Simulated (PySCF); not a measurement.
# HF beside CCSD(T) along the third period: bonds to At

HF and CCSD(T) in PySCF with def2-SVP on every atom (core potentials on At), for the lowest determinant that a PBE0 search found; no spin–orbit coupling.

```tsv
molecule	state (unpaired electrons)	HF Re (Å)	HF ωe (cm⁻¹)	HF De (eV)	CCSD(T) Re (Å)	CCSD(T) ωe (cm⁻¹)	CCSD(T) De (eV)
NaAt	singlet (closed shell)	2.838	232	2.19	2.842	231	2.87
MgAt	doublet (σ ↑)	2.714	285	1.68	?	?	?
AlAt	singlet (closed shell)	2.669	284	2.58	2.648	295	3.43
PAt	triplet (π ↑↑)	2.547	311	0.61	2.556	306	1.54
AtCl	singlet (closed shell)	2.458	372	0.59	2.498	329	1.69
```

Task: Estimate the CCSD(T) values of MgAt by adding the mean shift from HF to CCSD(T) of the other rows, and compare with the calculation.

Result: The mean shifts are +0.8 pm, -10 cm⁻¹ and +0.89 eV, which give 2.722 Å, 276 cm⁻¹ and 2.57 eV. CCSD(T)/def2-SVP gives Re = 2.719 Å, ωe = 284 cm⁻¹, De = 1.75 eV.

Task: What are the mean differences of HF from CCSD(T) over the whole series?

Result: Re -0.7 pm, ωe +8 cm⁻¹, De -0.73 eV.

In a basis of this size CCSD(T) is itself not converged; it tends to give bonds that are too long and too weak.

Correlated steps freeze the inner cores (5 to 9 orbitals); shallow outer-core shells are correlated. Correlated levels converge slowly with the basis: in double zeta they bind strong bonds too weakly, by up to about 1 eV, and carry superposition errors of some tenths. Spin–orbit coupling is left out, which matters for elements this heavy, above all for dissociation energies. Where the molecule has an RHF reference, its open-shell atoms are computed with UHF. States were picked by a PBE0 search and need not be the measured ground states.
